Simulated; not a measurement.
Results of a calculation; reference values are marked as such.
Problem. Species: Ts I. Configuration: [Rn] 5f14 6d10 7s2 7p5 (a chosen configuration; the ground configuration is not known). Code: a radial shooting solver on a logarithmic mesh with Libxc functionals. Model: Dirac Kohn-Sham, PBEsol, spin-unpolarised, spherical densities, finite nucleus; open shells fill j = l - 1/2 first; Fermi nuclear charge, rms radius 6.13 fm (estimated from 0.836 A^(1/3) + 0.57 fm). Some entries of the table are withheld. Estimate them.

orbital  occ.  eigenvalue (Ry)  r(max) (bohr)
1s1/2       2        -15885.51       0.004637
2s1/2       2        -3302.008        0.03165
2p1/2       2        -3235.525        0.01978
2p3/2       4        -2205.175        0.03280
3s1/2       2        -894.6885        0.09201
3p1/2       2        -858.4967        0.08295
3p3/2       4        -607.4022         0.1080
3d3/2       4              (1)        0.08127
3d5/2       6              (2)        0.08721
4s1/2       2        -261.9535         0.2043
4p1/2       2        -243.3709            (3)
4p3/2       4        -170.7498            (4)
4d3/2       4              (5)         0.2292
4d5/2       6              (6)         0.2405
4f5/2       6        -91.23306         0.1952
4f7/2       8        -87.91997         0.1999
5s1/2       2        -71.57993         0.4047
5p1/2       2        -62.93801         0.4061
5p3/2       4        -41.42617         0.4897
5d3/2       4        -28.65273         0.5023
5d5/2       6        -25.71684         0.5247
6s1/2       2        -14.88006         0.7867
6p1/2       2              (7)         0.8166
5f5/2       6        -10.42190         0.5517
5f7/2       8         -9.74931         0.5633
6p3/2       4              (8)          1.003
6d3/2       4         -2.46396          1.149
6d5/2       6         -2.00492          1.214
7s1/2       2         -1.72931          1.688
7p1/2       2              (9)          1.896
7p3/2       3             (10)          2.589

Solution. 
(1) 3d3/2 eigenvalue (Ry): -547.0850
(2) 3d5/2 eigenvalue (Ry): -506.8330
(3) 4p1/2 r(max) (bohr): 0.1979
(4) 4p3/2 r(max) (bohr): 0.2433
(5) 4d3/2 eigenvalue (Ry): -141.1017
(6) 4d5/2 eigenvalue (Ry): -130.0038
(7) 6p1/2 eigenvalue (Ry): -11.52592
(8) 6p3/2 eigenvalue (Ry): -6.49609
(9) 7p1/2 eigenvalue (Ry): -0.89504
(10) 7p3/2 eigenvalue (Ry): -0.33683

The run behind this needed 0.24 s (wall time) on one thread (processor not recorded).
